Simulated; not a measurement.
All-electron atom: Am I in [Rn] 5f7 7s2.

Calculated with a radial shooting solver on a logarithmic mesh with Libxc functionals: Dirac Kohn-Sham, BLYP, spin-unpolarised, spherical densities, point nucleus; open shells fill j = l - 1/2 first.

Energy parts (eV):
total: -830557.10
kinetic: 1039033.14
electron-nucleus: -2164099.12
Hartree: 308385.90
exchange-correlation: -13877.01

Orbitals (lengths in bohr, moments of r in powers of bohr; r(90%) holds 90 % of the orbital's charge):
| orbital | occ. | eigenvalue (eV) | r(90%) |
|---|---|---|---|
| 1s1/2 | 2 | -125345.8 | 0.0241 |
| 2s1/2 | 2 | -23695.08 | 0.0852 |
| 2p1/2 | 2 | -22863.56 | 0.0736 |
| 2p3/2 | 4 | -18363.43 | 0.0878 |
| 3s1/2 | 2 | -6040.460 | 0.207 |
| 3p1/2 | 2 | -5664.066 | 0.199 |
| 3p3/2 | 4 | -4618.295 | 0.226 |
| 3d3/2 | 4 | -4033.040 | 0.201 |
| 3d5/2 | 6 | -3824.988 | 0.209 |
| 4s1/2 | 2 | -1565.839 | 0.435 |
| 4p1/2 | 2 | -1394.974 | 0.437 |
| 4p3/2 | 4 | -1117.890 | 0.489 |
| 4d3/2 | 4 | -849.1632 | 0.495 |
| 4d5/2 | 6 | -798.8141 | 0.510 |
| 4f5/2 | 6 | -445.0551 | 0.512 |
| 4f7/2 | 8 | -431.5740 | 0.519 |
| 5s1/2 | 2 | -350.6451 | 0.884 |
| 5p1/2 | 2 | -282.7873 | 0.924 |
| 5p3/2 | 4 | -214.6124 | 1.04 |
| 5d3/2 | 4 | -115.8890 | 1.18 |
| 5d5/2 | 6 | -105.7651 | 1.22 |
| 6s1/2 | 2 | -50.1056 | 1.98 |
| 6p1/2 | 2 | -30.5502 | 2.26 |
| 6p3/2 | 4 | -20.0132 | 2.67 |
| 7s1/2 | 2 | -3.7738 | 6.05 |
| 5f5/2 | 6 | -2.5284 | 2.25 |
| 5f7/2 | 1 | -1.3965 | 2.40 |

The highest occupied level is 5f7/2 at -1.396 eV. Summed over all electrons, <r^2> = 96.57 bohr^2, which gives a Langevin (diamagnetic) susceptibility term of -76.5 x 10^-6 cm^3/mol.

Cost: the calculation behind this took 0.31 s (wall time) on one thread (processor not recorded).
